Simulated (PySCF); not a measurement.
Atom-mapped SMILES (the numbers label the heavy atoms): `[CH:1]#[C:2][GeH2:3][GeH2:4][SiH3:5]`. Each H is labelled by its parent atom.

Geometry: PBE0-D3(BJ)/def2-SVP; GIAO shifts from PySCF, gas phase, non-relativistic, averaged over equivalent atoms.

At PBE0/pcSseg-1 (180 basis functions, 25 s wall time on 1 thread of an Arm Neoverse V1, shared host):
```tsv
atoms	δ (ppm)
C1	106.0
C2	83.6
Ge3	-263.7
Ge4	-350.4
Si5	-100.7
H(Ge3)	4.42
H(Si5)	3.81
H(Ge4)	3.52
H(C1)	2.27
```

References, each an isolated molecule treated in the same way: TMS for 13C (184.41 ppm) and 29Si (351.99 ppm) and 1H (31.27 ppm); 73Ge (1330.28 ppm) against GeMe4.

**Question.** What do these become at CAM-B3LYP/pcSseg-2?

**Answer.** 
| atoms | δ at CAM-B3LYP/pcSseg-2 | change |
| --- | --- | --- |
| C1 | 107.8 | +1.8 |
| C2 | 88.9 | +5.3 |
| Ge3 | -262.1 | +1.6 |
| Ge4 | -342.6 | +7.8 |
| Si5 | -103.1 | -2.4 |
| H(Ge3) | 4.36 | -0.06 |
| H(Si5) | 3.77 | -0.04 |
| H(Ge4) | 3.51 | -0.01 |
| H(C1) | 2.16 | -0.11 |

δ = σ(ref) − σ, references computed at the same level: 13C (σref 182.55), 29Si (σref 328.96), 1H (σref 31.34) against TMS; 73Ge (σref 1313.26) against GeMe4.

The largest change is at Ge4 (germanium bonded to Ge, Si, 2 H). Cost: 353 basis functions, 110 s wall time on 1 thread of an Arm Neoverse V1, shared host.

Relativistic effects, spin–orbit coupling among them, are left out; they matter for Ge and for the light atoms bonded to it.
